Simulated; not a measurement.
(H2Al-mu-OMe)2 (C₂H₁₀Al₂O₂). Charge 0, multiplicity 1. Geometry PBE-D4/def2-SVP; atoms count from 1.

```xyz
16

Al    0.4189   -1.3311   -0.3348
H    -0.2153   -2.0429   -1.6215
H     1.5058   -2.0587    0.5892
O    -0.8100   -0.4546    0.7921
C    -1.3542   -0.9326    2.0215
Al   -0.4172    1.3300    0.3354
H     0.2187    2.0397    1.6225
H    -1.5039    2.0580   -0.5886
O     0.8107    0.4536   -0.7924
C     1.3526    0.9343   -2.0218
H    -0.8246   -1.8537    2.3430
H    -2.4339   -1.1620    1.9033
H    -1.2330   -0.1690    2.8187
H     2.4047    1.2588   -1.8801
H     0.7573    1.7946   -2.3940
H     1.3234    0.1357   -2.7925
```

(1) Estimate the Mulliken populations from the PBE0/def2-TZVP orbitals of the program.

(2) And the Mayer bond orders between heavy atoms (over 0.3)?

Answers

(1) 
```csv
atom,charge (e)
Al1,0.34
H2,-0.12
H3,-0.12
O4,-0.29
C5,-0.24
Al6,0.34
H7,-0.12
H8,-0.12
O9,-0.29
C10,-0.24
H11,0.14
H12,0.14
H13,0.14
H14,0.14
H15,0.14
H16,0.14
```
Mulliken values depend strongly on the basis.

(2) Al1–O4 0.68 (1.88 Å); Al1–O9 0.68 (1.88 Å); O4–C5 0.93 (1.43 Å); O4–Al6 0.68 (1.88 Å); Al6–O9 0.68 (1.88 Å); O9–C10 0.93 (1.43 Å).
